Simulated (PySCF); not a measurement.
**Computed structure and properties of [La(HCOO)]2+**

System: [La(HCOO)]2+ (singlet); start: template (C2v). Method: PySCF 2.14.0, RKS BP86, La lcecp-1-SVP with ECP46, O def2-SVP, C def2-SVP, H def2-SVP; non-relativistic Hamiltonian with scalar-relativistic core potentials where named; density fitting; no spin-orbit coupling.

Input of the relaxation:

```python
mol = gto.M(atom='''
La     0.00000     0.00000    -0.61548
O      1.10000    -0.00000     1.69612
O     -1.10000     0.00000     1.69612
C      0.00000     0.00000     2.31612
H      0.00000     0.00000     3.41612''',
    basis={'La': 'lcecp-1-SVP', 'O': 'def2-SVP', 'C': 'def2-SVP', 'H': 'def2-SVP'},
    ecp={'La': 'lcecp-1-SVP'},
    charge=2, spin=0)
mf = dft.RKS(mol, xc='B88,P86')
mf.grids.atom_grid = (50, 194)  # f atoms: unpruned, at least (60, 302)
mf = mf.density_fit()  # fitting sets: La AutoAux, O def2-universal-JKFIT, C def2-universal-JKFIT, H def2-universal-JKFIT
mf.conv_tol = 1e-08; mf.max_cycle = 55
mf.kernel(dm0)  # dm0: converged density of the start geometry
# quasi-Newton relaxation in Cartesian coordinates to a largest gradient under 0.00045 Eh/bohr, steps kept in the point group
```

Run from Python with OMP_NUM_THREADS=2; the lines above give its settings. Where DIIS fails, smearing, a level shift and second-order steps follow.
It took 24 s on 2 threads of Arm Neoverse V1 (shared host), from the converged density of the start.

Course of the relaxation:

```tsv
step	energy above end (eV)	largest force component within the symmetry (eV/Å)
0	0.7071	3.324
1	0.3523	2.856
2	0.0429	1.377
3	0.0069	0.488
4	0.0002	0.087
5	0.0000	0.010
6	0.0000	0.001
```

Relaxed geometry (C2v):

```xyz
5

La    0.0000    0.0000   -0.3907
O     1.1014    0.0000    1.6033
O    -1.1014    0.0000    1.6033
C     0.0000    0.0000    2.2884
H     0.0000    0.0000    3.4047
```

| contact | Å |
| --- | --- |
| La1–O2 (HCOO) | 2.278 |

On the finer grid (75, 302):

```json
{
 "HOMO": "-18.16 eV",
 "LUMO": "-14.05 eV",
 "Dipole about the centre of mass": "3.59 D",
 "Set of Mulliken populations of La1 outside the core potential": "s 2.10, p 6.07, d 0.82, f 0.06",
 "D3(BJ) dispersion energy (not in the energies)": "-0.161 eV"
}
```

```json
{"atom": "La1", "Mulliken (e)": "1.95", "Löwdin (e)": "1.85", "spin (e)": "0.00"}
{"atom": "O2", "Mulliken (e)": "-0.30", "Löwdin (e)": "-0.12", "spin (e)": "0.00"}
{"atom": "O3", "Mulliken (e)": "-0.30", "Löwdin (e)": "-0.12", "spin (e)": "0.00"}
{"atom": "C4", "Mulliken (e)": "0.43", "Löwdin (e)": "0.29", "spin (e)": "0.00"}
{"atom": "H5", "Mulliken (e)": "0.21", "Löwdin (e)": "0.11", "spin (e)": "0.00"}
```

The large-core potential holds the 4f shell empty.

On the grid (50, 194), as all that follows. Harmonic modes: a minimum; lowest 221 cm⁻¹ (negative: unstable), highest 3050 cm⁻¹, zero-point energy 0.601 eV.

Taking off one HCOO (charge -1, singlet; the rest: singlet) in vacuum, both parts rigid, costs 22.72 eV; the small basis without counterpoise inflates it. Most of it is the attraction of opposite charges; other ways to part are cheaper, and one spin state was tried for the rest.

Rigid scan of HCOO along the line from its metal:

(distance to the donors' midpoint (Å), energy (eV)): (1.69, 1.254), (1.79, 0.496), (1.89, 0.111), (1.99, 0.000), (2.09, 0.087), (2.19, 0.313), (2.39, 1.006)

One start shape was tried, so this needn't be the lowest isomer.
